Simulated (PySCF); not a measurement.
## Correlation energy of Cf⁸²⁺ (californium, charge +82)

[Ne] 3s2 3p4, high-spin 3P determinant. Computed with PySCF 2.14 in an even-tempered Gaussian basis (16 s from 30 bohr⁻², ratio 2.5; 10 p from 38 bohr⁻², ratio 2.5; 4 d from 150 bohr⁻², ratio 2.7; 4 f from 230 bohr⁻², ratio 2.7), with no relativity, point nucleus. Frozen: 1s2; 14 electrons correlated; the 17 highest virtual orbitals of each spin left out.

| level | correlation energy (mhartree) |
| --- | --- |
| CCSD | -590.61 |
| (T) | -0.57 |
| CCSD(T) | -591.18 |

Diagnostics: T1 = 0.00029, D1 = 0.0014, largest double amplitude 0.015.

A non-relativistic calculation at this Z misses sizeable relativistic shifts. Spin-orbit coupling is strong in this species (close to jj coupling), so the high-spin LS determinant is a model state, not a physical level.

Cost of the coupled-cluster step: of the order of 40 core-seconds, for 14 correlated electrons.

Iterations:

```
CC2 = 0
CCSD nocc = (np.int64(8), np.int64(6)), nmo = (76, 76)
frozen orbitals [[0, 77, 78, 79, 80, 81, 82, 83, 84, 85, 86, 87, 88, 89, 90, 91, 92, 93], [0, 77, 78, 79, 80, 81, 82, 83, 84, 85, 86, 87, 88, 89, 90, 91, 92, 93]]
max_cycle = 100
direct = 0
conv_tol = 1e-08
conv_tol_normt = 1e-06
diis_space = 8
diis_start_cycle = 0
Init t2, MP2 energy = -0.573959862279544
Init E_corr(UCCSD) = -0.573959862279663
cycle = 1  E_corr(UCCSD) = -0.587970175308215  dE = -0.014010313  norm(t1,t2) = 0.00577535
cycle = 2  E_corr(UCCSD) = -0.590175509125477  dE = -0.00220533382  norm(t1,t2) = 0.00101887
cycle = 3  E_corr(UCCSD) = -0.59061787434707  dE = -0.000442365222  norm(t1,t2) = 0.000190661
cycle = 4  E_corr(UCCSD) = -0.590613941801319  dE = 3.93254575e-06  norm(t1,t2) = 5.30843e-06
cycle = 5  E_corr(UCCSD) = -0.590614005255857  dE = -6.34545381e-08  norm(t1,t2) = 2.76554e-07
cycle = 6  E_corr(UCCSD) = -0.59061400640469  dE = -1.14883247e-09  norm(t1,t2) = 8.95964e-09
UCCSD converged
E(UCCSD) = -20957.63547496857  E_corr = -0.59061400640469
UCCSD(T) correction = -0.000566214242388315
```

At this charge a non-relativistic calculation is a model, useful for the Z dependence of the correlation energy.

Spin-orbit coupling is strong in this species, so the high-spin LS determinant is a model state.
